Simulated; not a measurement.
C2H5NOSi can be A, `O=C=NC[SiH3]`, or B, `NC1=C[SiH2]O1`.

Calculated with an electronic-structure code (gas phase, PBE0-D4/def2-TZVP geometries, no zero-point term in ΔE). CCSD(T)/CBS is the MP2 limit (def2-TZVPP, def2-QZVPP) plus CCSD(T) − MP2 in def2-TZVPP, frozen cores. Functionals use def2-TZVPP. B3LYP here is the variant with VWN-RPA as its local correlation; programs differ in this. One conformer a species, not always the lowest.

A:

```xyz
10

O     2.964    0.651    1.192
C     1.800    0.607    1.099
N     0.608    0.680    1.056
C    -0.540   -0.092    0.684
Si   -0.695   -0.256   -1.199
H    -1.432    0.404    1.074
H    -0.506   -1.086    1.144
H     0.518   -0.933   -1.725
H    -0.816    1.091   -1.808
H    -1.902   -1.066   -1.516
```

B:

Z-matrix (Å, degrees):
```
Si
O 1 1.727
C 1 2.145 2 39.7
C 1 1.806 2 78.9 3 -0.2
H 1 1.486 2 111.0 3 119.6
H 1 1.486 2 111.0 3 -119.9
N 3 1.352 1 168.5 2 10.5
H 4 1.075 1 147.2 2 179.3
H 7 1.004 3 117.8 1 -174.5
H 7 1.006 3 116.4 1 -28.4
```

(1) Which is lower in electronic energy at CCSD(T)/CBS, and by how much? (An estimate is asked.)

(2) Give E(B) − E(A) in kJ/mol with PBE0-D4, B2PLYP, CCSD(T)/def2-SVP, B3LYP, LDA (SPW92), HF/def2-TZVPP, CCSD/def2-TZVPP. (Estimate.)

(3) Does the order hold for the free energy at 298.15 K (harmonic terms from PBE0-D4)? (An estimate is asked.)

Largest T1 diagnostic: 0.015.

## Answers

(1) The program gave: B, by 46.8 kJ/mol.

(2) Computed: PBE0-D4 -42.3, B2PLYP -23.1, CCSD(T)/def2-SVP 7.6, B3LYP -17.6, LDA (SPW92) -58.1, HF/def2-TZVPP -27.7, CCSD/def2-TZVPP -40.3. The order is the other way round with CCSD(T)/def2-SVP.

(3) The calculation gave: Yes: G(B) − G(A) = -28.5 kJ/mol, for one conformer each. Modes under 60 cm⁻¹, often nearly free rotors, make the harmonic entropy too high.

From r2SCAN to r2SCAN0 (25 % exact exchange), in def2-TZVPP and without D4, E(B) − E(A) moves by −13.9 kJ/mol. Leaving LDA and LC-ωPBE aside and taking each functional with its dispersion term where it has one, the values, not all of them listed here, spread over 47.3 kJ/mol, from PBE-QIDH to BLYP-D4. LDA lies −35.4 kJ/mol from PBE without D4.

Wall times of runs on species here (10 atoms): BLYP-D4/def2-TZVPP single point (2 runs), 1.6 to 2.1 s each; LC-wPBE/def2-TZVPP single point (2 runs), 2.1 to 2.7 s each; CCSD(T)/def2-SVP single point (2 runs), 3.4 to 4 s each; MP2/def2-QZVPP single point (2 runs), 16 to 22 s each; CCSD(T)/def2-TZVPP single point (2 runs), 82 to 98 s each; PBE0-D4/def2-TZVP vibrational analysis (2 runs), 1.7 to 2.3 min each. They ran on 4 threads of Arm Neoverse V2 or virtual AMD Turin. The hosts were shared with other jobs. The program was a development build.
